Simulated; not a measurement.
Calculated with an electronic-structure code (gas phase, PBE0-D4/def2-TZVP geometries, no zero-point term in ΔE). CBS: MP2 limit from def2 TZ/QZ plus the TZ coupled-cluster correction, frozen cores. This one scheme is used for every species. DFT in def2-TZVPP. B3LYP here is the variant with VWN-RPA as its local correlation; programs differ in this. Each species was taken in one conformer, which may not be the lowest.

Reaction (substitution at a C–O bond): `C=CC(=O)OCC` + HCl → `C=CC(=O)Cl` + `CCO`

CCSD(T)/CBS gives +0.61 eV.

(1) Another level gave +0.59 eV. Which?
A. SCS-MP2/def2-TZVPP
B. B3LYP/def2-TZVPP
C. PBE/def2-TZVPP
D. CCSD(T)/def2-TZVPP

Largest T1 diagnostic among the species: 0.015.

Results:

(1) A. SCS-MP2/def2-TZVPP 0.59, PBE 0.45, B3LYP 0.52, CCSD(T)/def2-TZVPP 0.64 eV.

In def2-TZVPP, CCSD(T) changes the Hartree–Fock value by −0.09 eV (the triples alone add −0.03 eV) and MP2 changes it by −0.14 eV. The D4 term adds +0.05 eV with B3LYP and +0.03 eV with PBE0; it sums over pairs of atoms, weighted by their polarisabilities, and B3LYP, whose exchange is more repulsive, gets the larger term.

CCSD(T)/CBS has its own doubt, a few kJ/mol and more with outer-core shells, so smaller differences from it don't rank the levels.

Wall-clock times of runs on species here (2 to 15 atoms): PBE0-D4/def2-TZVPP single point (4 runs), 0.2 to 2.4 s each on 2 to 4 threads, plus one NVIDIA H100 GPU for one of the runs; PBE0-D4/def2-TZVP vibrational analysis (3 runs), 1.5 to 75 s each on 2 to 4 threads. They ran on AMD EPYC 7R13 or Arm Neoverse V1 (where recorded). Some hosts and some GPUs were shared, and the program was a development build.
